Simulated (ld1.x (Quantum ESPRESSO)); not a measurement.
How hard is this titanium (Ti) PAW potential?

* Element: titanium
* Generator: ld1.x (Quantum ESPRESSO) 7.5
* Type: PAW
* Functional: LDA (PZ)
* Relativity: scalar-relativistic
* Frozen core: [Ne] 3s2
* Valence charge: 10
* Reference configuration: 3p6 3d2 4s2 4p0
* Partial waves: 4s (bound): rcut 2.55, rcutus 2.80 bohr; 4s channel at 3.5 Ry: rcut 2.55, rcutus 2.80 bohr; 3p (bound): rcut 1.55, rcutus 2.00 bohr; 4p (bound, empty): rcut 1.55, rcutus 2.00 bohr; 3d (bound): rcut 2.10, rcutus 2.40 bohr; 3d channel at 0.1 Ry: rcut 2.10, rcutus 2.40 bohr
* Local potential: all-electron potential smoothed inside 2.55 bohr (lloc = -2)
* Core correction: Bessel-smoothed model core inside 1.10 bohr
* Augmentation charge: BESSEL, radius 1.55 bohr

The pseudo-atom Hamiltonian at the reference potential is diagonalised in spherical Bessel functions j_l(qr) that vanish at 20 bohr, with q² up to the cutoff. All-electron valence levels (Ry): 4s -0.3381, 3p -2.8506, 4p -0.1131, 3d -0.3280.

**Question.** How do the lowest levels (Ry) of each channel move with the cutoff, and are there ghosts?

**Answer.**

```
cutoff (Ry)     s #1    s #2     p #1     p #2     d #1    f #1    f #2  Σ f·Δε (mRy)
          8  -0.3381  0.0040  -2.6854  -0.0701  -0.2483  0.1061  0.2233        1151.2
         12  -0.3381  0.0040  -2.8165  -0.0788  -0.3165  0.1061  0.2233         228.2
         18  -0.3381  0.0040  -2.8480  -0.0866  -0.3277  0.1061  0.2233          16.5
         25  -0.3381  0.0040  -2.8502  -0.1018  -0.3278  0.1061  0.2233           3.0
         35  -0.3381  0.0040  -2.8506  -0.1127  -0.3280  0.1061  0.2233           0.5
         45  -0.3381  0.0040  -2.8506  -0.1128  -0.3280  0.1061  0.2233           0.3
        400  -0.3381  0.0040  -2.8506  -0.1131  -0.3280  0.1061  0.2233           0.0
```

Result: no extra level below or beside the all-electron valence levels (s, p, d, f tested); 10 mRy is reached at 21 Ry and 1 mRy at 35 Ry.

The cutoffs count occupied waves only; the empty 4p level needs 30 Ry at the loose tolerance. 2 of 9 tests not solved or not reliable.

Timing: the calculation behind this took 2.8 s on one thread (processor not recorded).
